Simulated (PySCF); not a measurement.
Run record: geometry optimisation, `C=C[SiH](O)O`.

Method: PBE0-D3(BJ)/def2-SVP geometry optimisation, gas phase (PySCF 2.14.0). Start geometry: GFN2-xTB. A driver script takes a list of jobs; this job's settings line and coordinates (Å) are shown.

Command:
```bash
OMP_NUM_THREADS=1 python probes_run.py task.json out
```

Input:
```
{"job": {"xc": "PBE0", "basis": "def2-SVP", "d3": "d3bj", "grid": 1, "shake": 0.01, "kind": "geom"}, "charge": 0, "multiplicity": 1}
C      1.670210     0.979280     0.134690
C      1.064790    -0.156040    -0.151720
Si    -0.737980    -0.597630     0.223120
O     -1.704410     0.683050     0.168200
O     -1.196080    -1.609350    -0.955960
H      1.110140     1.818220     0.602100
H      2.693680     1.208770    -0.101390
H      1.684690    -0.912880    -0.628200
H     -0.846470    -1.231580     1.562630
H     -1.574040     1.448900     0.714350
H     -2.126420    -1.656570    -1.164310
```

Output:
```
step   0  E = -519.18047013  max force = 0.040345
step   1  E = -519.18553826  max force = 0.004395
step   2  E = -519.18586811  max force = 0.001886
step   3  E = -519.18624847  max force = 0.003630
step   4  E = -519.18707518  max force = 0.012516
step   5  E = -519.18766356  max force = 0.010575
step   6  E = -519.18827196  max force = 0.000897
step   7  E = -519.18831627  max force = 0.000693
step   8  E = -519.18832966  max force = 0.000401
optimisation converged
```

Energies in Eh; «max force» is the largest Cartesian gradient component in Eh/bohr.

Question: How much energy does the optimisation release, in eV?

Answer: E(step 0) − E(last step) = 0.007860 Eh, which is 0.214 eV.

Question: Give the first gradient maximum in eV/Å.

Answer: With 1 Eh/bohr = 51.422 eV/Å, 2.075 eV/Å.

Summary of the converged run: final energy -519.18833 Eh after 8 steps; dipole 1.79 D.

Question: Where do the atoms end?

Answer: 0.352 Å rms from the input after alignment:
```
atom  x, y, z in Å
C1     1.3709    0.8968   -0.1802
C2     0.8391   -0.3302   -0.1344
Si3   -0.9898   -0.5712    0.0507
O4    -1.7661    0.9008    0.1520
O5    -1.5235   -1.3545   -1.3066
H6     0.7373    1.7896   -0.1308
H7     2.4487    1.0669   -0.2811
H8     1.5067   -1.1994   -0.1972
H9    -1.3107   -1.3614    1.2828
H10   -1.9018    1.2519    1.0360
H11   -2.4703   -1.5129   -1.3615
```

Question: Estimate the wall time. Hardware: Arm Neoverse N1, one thread, shared host with 64 logical CPUs at a one-minute load of 61. And the peak memory of the process?

Answer: About 56 s, with 0.43 GiB resident at the peak, the Python interpreter and its libraries included.
Labels such as C1 count atoms from 1, the log's own numbers from 0.
